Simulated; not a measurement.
The numbers below are computed, except where a source is named.
All-electron atom: Th76+ in [Ne] 3s2 3p2.

Code: a radial shooting solver on a logarithmic mesh with Libxc functionals. Model: scalar-relativistic Kohn-Sham, r2SCAN, spin-polarised, spherical densities, finite nucleus; open shells are filled with parallel spins first (spin-orbit coupling, left out, can overturn this in heavy ions); meta-GGA in the generalised Kohn-Sham scheme; Fermi nuclear charge, rms radius 5.7848 fm.

Energy parts (hartree):
part                       energy
total                 -18789.4636
kinetic                22908.9994
electron-nucleus      -42916.4787
Hartree                 1419.3645
exchange-correlation    -201.3487

Orbitals (lengths in bohr, moments of r in powers of bohr):
[
 {"orbital": "1s up", "occ.": "1", "eigenvalue (hartree)": "-4306.077", "<r^2>": "0.0002783", "<r>": "0.01410", "<1/r>": "118.0", "<r^4>": "2.197e-07"},
 {"orbital": "1s down", "occ.": "1", "eigenvalue (hartree)": "-4305.499", "<r^2>": "0.0002783", "<r>": "0.01410", "<1/r>": "118.0", "<r^4>": "2.197e-07"},
 {"orbital": "2s up", "occ.": "1", "eigenvalue (hartree)": "-1001.847", "<r^2>": "0.004077", "<r>": "0.05859", "<1/r>": "28.13", "<r^4>": "0.00002885"},
 {"orbital": "2s down", "occ.": "1", "eigenvalue (hartree)": "-1001.588", "<r^2>": "0.004075", "<r>": "0.05858", "<1/r>": "28.12", "<r^4>": "0.00002879"},
 {"orbital": "2p up", "occ.": "3", "eigenvalue (hartree)": "-880.8673", "<r^2>": "0.003573", "<r>": "0.05408", "<1/r>": "23.76", "<r^4>": "0.00002516"},
 {"orbital": "2p down", "occ.": "3", "eigenvalue (hartree)": "-880.3861", "<r^2>": "0.003572", "<r>": "0.05408", "<1/r>": "23.75", "<r^4>": "0.00002512"},
 {"orbital": "3s up", "occ.": "1", "eigenvalue (hartree)": "-404.9920", "<r^2>": "0.02317", "<r>": "0.1424", "<1/r>": "11.19", "<r^4>": "0.0007881"},
 {"orbital": "3s down", "occ.": "1", "eigenvalue (hartree)": "-403.2685", "<r^2>": "0.02320", "<r>": "0.1425", "<1/r>": "11.18", "<r^4>": "0.0007913"},
 {"orbital": "3p up", "occ.": "2", "eigenvalue (hartree)": "-369.8258", "<r^2>": "0.02365", "<r>": "0.1430", "<1/r>": "9.957", "<r^4>": "0.0008478"},
 {"orbital": "3p down", "occ.": "0", "eigenvalue (hartree)": "-368.1394", "<r^2>": "0.02369", "<r>": "0.1431", "<1/r>": "9.950", "<r^4>": "0.0008512"}
]

The highest occupied level is 3p up at -10063.5 eV. For comparison, the ionisation energy in NIST's Atomic Spectra Database is 10790 eV (theoretical). In exact Kohn-Sham theory the highest level is minus the ionisation energy, but local and semilocal functionals leave it too shallow, through self-interaction and a potential that decays too fast; potentials with the right tail come closer. The spin density at the nucleus is -71.2 e/bohr^3 (1s -458.8, 2s 181.4, 3s 206.2). The density falls to 0.001 e/bohr^3 at r = 0.44 bohr. Spin moment in Bohr magnetons: 2.

The calculation behind this needed 0.07 s on one thread (processor not recorded).
